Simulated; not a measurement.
Geometry optimisation, RKS PBE/def2-SVP.

input.yaml

```yaml
crystal:
  periodic: [false, false, false]
  atoms:
    - { symbol: W, position_ang: [-0.191947, -0.213645, -0.18557] }
    - { symbol: H, position_ang: [-0.209226, 0.100504, 1.503115] }
    - { symbol: F, position_ang: [1.630628, -0.672965, -0.350754] }
    - { symbol: H, position_ang: [-0.451645, 1.405825, 0.230223] }
    - { symbol: O, position_ang: [-1.998659, -0.537022, -0.637653] }
    - { symbol: H, position_ang: [-2.386071, -1.345121, -0.242388] }
    - { symbol: O, position_ang: [-0.365547, -1.987038, 0.664846] }
    - { symbol: H, position_ang: [-0.280048, -2.157033, 1.618022] }
    - { symbol: O, position_ang: [-0.022925, 0.708625, -1.865173] }
    - { symbol: H, position_ang: [0.087422, 1.661592, -2.030216] }
    - { symbol: O, position_ang: [1.764863, 1.74293, 1.306369] }
    - { symbol: Si, position_ang: [3.321784, 1.298768, 1.815638] }
    - { symbol: H, position_ang: [3.449373, -0.185553, 2.032042] }
    - { symbol: H, position_ang: [4.247689, 1.751154, 0.728732] }
    - { symbol: H, position_ang: [3.675343, 1.993111, 3.108347] }
    - { symbol: H, position_ang: [1.030765, 1.433368, 1.894521] }
basis:
  gaussian: { orbitals: def2-SVP }
hamiltonian:
  xc: pbe
relax:
  f_tol: 0.03
  max_steps: 50
output:
  orbitals: {}
```

Command:

```bash
$ dft run input.yaml --threads 4 --pin off --max-ram 5120MiB --backend cpu --events-out ev --progress --plain --runs-dir out
```

Problem. Where does it end, and by what steps?

Solution. The run ended unconverged. The force dipped under the threshold on the way, but the program's further checks kept it going. After 49 steps the energy has fallen by 0.522 eV; H8 moved furthest, 2.31 Å.

```json
{"step": "0", "energy less start (eV)": "0.0000", "largest force component (eV/Å)": "0.477", "accepted": "yes"}
{"step": "2", "energy less start (eV)": "-0.0290", "largest force component (eV/Å)": "0.150", "accepted": "yes"}
{"step": "4", "energy less start (eV)": "-0.0430", "largest force component (eV/Å)": "0.212", "accepted": "yes"}
{"step": "6", "energy less start (eV)": "-0.0572", "largest force component (eV/Å)": "0.262", "accepted": "yes"}
{"step": "8", "energy less start (eV)": "-0.0810", "largest force component (eV/Å)": "0.572", "accepted": "yes"}
{"step": "10", "energy less start (eV)": "-0.1152", "largest force component (eV/Å)": "0.568", "accepted": "yes"}
{"step": "12", "energy less start (eV)": "-0.1470", "largest force component (eV/Å)": "0.439", "accepted": "yes"}
{"step": "14", "energy less start (eV)": "-0.1704", "largest force component (eV/Å)": "0.065", "accepted": "yes"}
{"step": "16", "energy less start (eV)": "-0.1804", "largest force component (eV/Å)": "0.696", "accepted": "yes"}
{"step": "18", "energy less start (eV)": "-0.2070", "largest force component (eV/Å)": "0.189", "accepted": "yes"}
{"step": "20", "energy less start (eV)": "-0.2280", "largest force component (eV/Å)": "0.760", "accepted": "yes"}
{"step": "22", "energy less start (eV)": "-0.2539", "largest force component (eV/Å)": "0.099", "accepted": "yes"}
{"step": "24", "energy less start (eV)": "-0.2768", "largest force component (eV/Å)": "0.271", "accepted": "yes"}
{"step": "26", "energy less start (eV)": "-0.3179", "largest force component (eV/Å)": "0.264", "accepted": "yes"}
{"step": "28", "energy less start (eV)": "-0.4086", "largest force component (eV/Å)": "0.507", "accepted": "yes"}
{"step": "30", "energy less start (eV)": "-0.4814", "largest force component (eV/Å)": "0.361", "accepted": "yes"}
{"step": "32", "energy less start (eV)": "-0.5059", "largest force component (eV/Å)": "0.075", "accepted": "yes"}
{"step": "34", "energy less start (eV)": "-0.5121", "largest force component (eV/Å)": "0.090", "accepted": "yes"}
{"step": "36", "energy less start (eV)": "-0.5159", "largest force component (eV/Å)": "0.067", "accepted": "yes"}
{"step": "38", "energy less start (eV)": "-0.5176", "largest force component (eV/Å)": "0.051", "accepted": "yes"}
{"step": "40", "energy less start (eV)": "-0.5188", "largest force component (eV/Å)": "0.049", "accepted": "yes"}
{"step": "42", "energy less start (eV)": "-0.5193", "largest force component (eV/Å)": "0.034", "accepted": "yes"}
{"step": "44", "energy less start (eV)": "-0.5200", "largest force component (eV/Å)": "0.031", "accepted": "yes"}
{"step": "46", "energy less start (eV)": "-0.5204", "largest force component (eV/Å)": "0.073", "accepted": "yes"}
{"step": "48", "energy less start (eV)": "-0.5213", "largest force component (eV/Å)": "0.052", "accepted": "yes"}
{"step": "49", "energy less start (eV)": "-0.5224", "largest force component (eV/Å)": "0.056", "accepted": "yes"}
```

```xyz
16
Properties=species:S:1:pos:R:3
W -0.308 -0.628 -0.097
H -0.946 -1.262 1.365
F 1.315 -1.221 0.722
H -0.218 0.475 1.239
O -2.056 -0.079 -0.426
H -2.969 -0.123 -0.095
O -0.424 -2.413 -0.789
H -0.172 -3.270 -0.399
O 0.622 0.801 -0.919
H 1.130 1.526 -0.456
O 1.739 2.241 1.034
Si 3.300 1.871 1.615
H 3.252 1.653 3.103
H 3.869 0.648 0.950
H 4.147 3.066 1.291
H 1.019 1.713 1.454
```

The run took 2.4 min on 4 threads of Arm Neoverse V2, on a shared host, peak memory 0.21 GiB.
